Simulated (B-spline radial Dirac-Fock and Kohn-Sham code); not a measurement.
Internal conversion coefficients of Fr at 62.5 keV

Z = 87 (francium), transition energy 62.5 keV. Level of theory: a Dirac-Hartree-Slater potential of the neutral atom with a Latter tail (no hole, which puts coefficients of high multipoles low close above an edge), finite nucleus with surface currents; a radial finite-basis atomic code. The K shell is not open to conversion at this energy. Subshells that would emit electrons below 1 keV are left out.

Input of the calculation (task.json; shells as n, l, electrons):

```json
{"items": [{
  "Z": 87,
  "q": 0,
  "cfg": [[1, 0, 2], [2, 0, 2], [2, 1, 6], [3, 0, 2], [3, 1, 6], [3, 2, 10], [4, 0, 2], [4, 1, 6], [4, 2, 10], [4, 3, 14], [5, 0, 2], [5, 1, 6], [5, 2, 10], [6, 0, 2], [6, 1, 6], [7, 0, 1]],
  "A": 223,
  "rrms": 5.6951,
  "do": "conversion",
  "gamma": [62.5],
  "edges": {"L1": 18639.0, "L2": 17907.0, "L3": 15031.0, "M1": 4652.0, "M2": 4327.0, "M3": 3663.0, "M4": 3136.0, "M5": 3000.0, "N1": 1153.0, "N2": 980.0, "N3": 810.0, "N4": 603.0, "N5": 577.0, "N6": 268.0, "N7": 268.0, "O1": 234.0, "O2": 182.0, "O3": 140.0, "O4": 68.19, "O5": 62.89}
}]}
```

Launch: `python xray2_run.py task.json out`

```tsv
subshell	electron energy (keV)	E3	E5	M2	M4	M5
L1	43.86	40.9	10300	180	23200	235000
L2	44.59	1370	421000	16.3	2930	34900
L3	47.47	1060	318000	65.4	194000	3.97e+06
M1	57.85	13.9	5110	48.0	10500	145000
M2	58.17	413	193000	4.89	1330	19900
M3	58.84	316	121000	18.7	73900	1.89e+06
M4	59.36	19.2	193000	0.318	1400	45200
M5	59.50	28.9	173000	0.0196	8260	532000
N1	61.35	4.08	1660	13.2	3250	47700
N2	61.52	113	58300	1.34	400	6320
N3	61.69	85.0	34600	4.98	21000	566000
N4	61.90	5.61	60200	0.0937	435	14600
N5	61.92	8.49	53400	0.00561	2510	167000
N6	62.23	0.0137	625	9.30e-05	5.58	471
N7	62.23	0.00862	800	4.36e-05	2.83	1230
total		3530	1.69e+06	358	350000	7.87e+06
```

Question: For a pure M5 transition, what fraction of decays emits a photon?

Answer: 1/(1 + α) = 1.27e-07 with the total α = 7.87e+06; the total includes the outer subshells that are not listed.
